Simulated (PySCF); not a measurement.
H$_{3}$AlFN (SMILES [NH2][AlH][F]), singlet, geometry from GFN2-xTB (such geometries of metal compounds can be far from the true shape).

The PySCF input:
```python
from pyscf import gto, scf, dft

mol = gto.M(
    atom='''
Al   -0.25334326   -0.14142121   -0.33021277
H    -1.11044474   -0.70206038   -1.43833247
F    -0.12667202    1.50272711   -0.33824482
N     0.55568317   -1.14647491    0.88457760
H     1.13726905   -0.80422151    1.64069174
H     0.51690401   -2.15446208    0.94256689
''',
    basis='def2-svpd',
    verbose=4,
    max_memory=1800,
)

mf = dft.RKS(mol)
mf.xc = 'camb3lyp'
mf = mf.density_fit(auxbasis='def2-universal-jkfit')
mf.kernel()
```

Predict the Mulliken (on the basis functions themselves) charges in atom order from DF-CAMB3LYP/def2-SVPD (PySCF).

Al1 0.75, H2 -0.10, F3 -0.63, N4 0.16, H5 -0.09, H6 -0.10

Estimate the HOMO-LUMO gap that DF-CAMB3LYP/def2-SVPD returns for this input.

9.72 eV

What is the computed total energy (DF-CAMB3LYP/def2-SVPD)?

-398.7143 Eh

What is the computed nuclear repulsion energy (DF-CAMB3LYP/def2-SVPD)?

99.5832 Eh

Give the dipole moment at the level DF-CAMB3LYP/def2-SVPD.

2.39 D

Give the HOMO energy at the level DF-CAMB3LYP/def2-SVPD.

-9.34 eV
